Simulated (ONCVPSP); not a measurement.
# What the settings do to the ONCV potential of nobelium (No)

Base potential:

nobelium (No), optimised norm-conserving Vanderbilt (ONCV), made with ONCVPSP 4.0.1 (PBE, scalar-relativistic). Core [Xe] 4f14 5d10, reference 5f14 6s2 6p6 7s0.5 (charge +1.5). Waves: 6s+7s: rc 1.70 bohr, ncon 4, nbas 7, qcut 5.8 1/bohr, 2 projectors; 6p: rc 2.35 bohr, ncon 3, nbas 7, qcut 5.7 1/bohr, 2 projectors, debl 1 Ha; d scattering state at 0.46 Ha: rc 2.00 bohr, ncon 4, nbas 9, qcut 4.3 1/bohr, 2 projectors, debl 1.9 Ha; 5f: rc 0.95 bohr, ncon 4, nbas 7, qcut 13.5 1/bohr, 1 projector. Local part: polynomial inside 0.95 bohr (lpopt 5, dvloc0 0 Ha). Core correction: Teter function, fcfact 2.25, rcfact 1.7.

In the p channel the program set the typed energies aside and used -1.345, 0.250 Ha. In the d channel the program set the typed energies aside and used 0.050, 1.950 Ha.

All-electron outer shells of the reference configuration (PBE, scalar-relativistic, ld1.x):

```csv
shell,level (eV),outermost node (bohr),outermost maximum (bohr)
6s,-75.04,0.64,1.09
6p,-36.59,0.73,1.35
5f,-16.75,0.36,0.79
7s,-12.93,1.44,2.86
```

Cutoffs, loose and tight: the cutoffs (Ha) at which the residual kinetic energy of the hardest occupied pseudo-wave falls to 1 and 0.1 mHa per electron. They do not see the model core or the augmentation charge, which bear on the density cutoff. Test errors are all-electron minus pseudo excitation energies from the reference, over the configurations 5f14 6s2 6p6 7s2; 5f14 6s2 6p6 7s1; 5f14 6s2 6p6 7s0; 5f14 6s2 6p6 6d1 7s1. A dash means not determined; rows that change the core or the reference have their own tests.

A true bound ghost makes a file unfit for plane-wave use even where its test errors are small: the radial tests pick states by their node count and pass the ghost by.

```csv
change,outcome,"cutoff, loose","cutoff, tight",bound ghosts,GHOST(+) flags above zero,largest test error (meV)
base,"generated, projector energies reset by the program",91 Ha,202 Ha,"s, p",d,+8.6
"core correction Teter function, fcfact 2.25, rcfact 1.02","generated, projector energies reset by the program",91 Ha,202 Ha,"s, p",d,+9.8
"core correction Teter function, fcfact 2.25, rcfact 1.14","generated, projector energies reset by the program",91 Ha,202 Ha,"s, p",d,+9.8
"core correction Teter function, fcfact 2.25, rcfact 1.36","generated, projector energies reset by the program",91 Ha,202 Ha,"s, p",d,+9.7
"core correction Teter function, fcfact 2.25, rcfact 1.48","generated, projector energies reset by the program",91 Ha,202 Ha,"s, p",d,+9.6
"core correction Teter function, fcfact 2.25, rcfact 1.66","generated, projector energies reset by the program",91 Ha,202 Ha,"s, p",d,+8.9
"core correction Teter function, fcfact 2.25, rcfact 1.86","generated, projector energies reset by the program",91 Ha,202 Ha,"s, p",d,-6.4
"core correction Teter function, fcfact 2.25, rcfact 2.06","generated, projector energies reset by the program",91 Ha,202 Ha,"s, p",d,-12
```

Reading the sweep of the rcfact (base included, trends over the rows without a ghost): Bound ghosts are found at 1.02, 1.14, 1.36, 1.48, 1.66, 1.7, 1.86, 2.06. Every judged row has one, so this setting neither creates nor removes them.

Cost: 8 timed runs behind this took 5.6 to 5.9 s of wall time each (median 5.8 s), on one thread (processor not recorded).
